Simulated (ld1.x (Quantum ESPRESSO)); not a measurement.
Configuration tests for Zn (PAW)

```
Element                 : zinc
Generator               : ld1.x (Quantum ESPRESSO) 7.5
Type                    : PAW
Functional              : revPBE
Relativity              : scalar-relativistic
Frozen core             : [Ne]
Valence charge          : 20
Reference configuration : 3s2 3p6 3d10 4s0 4p0 (charge +2)
Partial waves           : 3s (bound): rcut 0.90, rcutus 1.20 bohr; 4s (bound, empty): rcut 0.90, rcutus 1.20 bohr; 3p (bound): rcut 1.00, rcutus 1.10 bohr; 4p (bound, empty): rcut 1.00, rcutus 1.10 bohr; 3d (bound): rcut 0.55, rcutus 0.70 bohr; 3d channel at -1.8 Ry: rcut 0.55, rcutus 0.70 bohr
Local potential         : all-electron potential smoothed inside 1.00 bohr (lloc = -2)
Core correction         : Bessel-smoothed model core inside 0.65 bohr
Augmentation charge     : BESSEL, radius 0.45 bohr
```

Energies are relative to the spin-unpolarised reference configuration 3s2 3p6 3d10 4s0 4p0; without spin polarisation the order of configurations can differ from experiment.

Its overlap operator is not positive definite in a basis up to 400 Ry (lowest eigenvalue s -0.08), so the file is unfit for use: the generalised eigenproblem breaks down once the basis is large enough, and its test numbers describe a broken file.

```tsv
valence configuration	charge	ΔE all-electron (eV)	error AE − PS (meV)
3s2 3p6 3d10 4s2 4p0	0	-28.040	+6.7
3s2 3p6 3d10 4s1 4p0	+1	-18.264	+3.2
3s2 3p6 3d9 4s0 4p0	+3	40.410	-0.6
3s2 3p6 3d10 4s0 4p1	+1	-11.978	+1.1
3s2 3p6 3d9 4s2 4p0	+1	-10.206	+20
3s2 3p6 3d8 4s0 4p0	+4	102.112	+9.9
3s2 3p6 3d10 4s1 4p1	0	-22.984	+3.7
```

The ghost test of this file was not conclusive.

The run behind this took 2 s of wall time on one thread (processor not recorded).
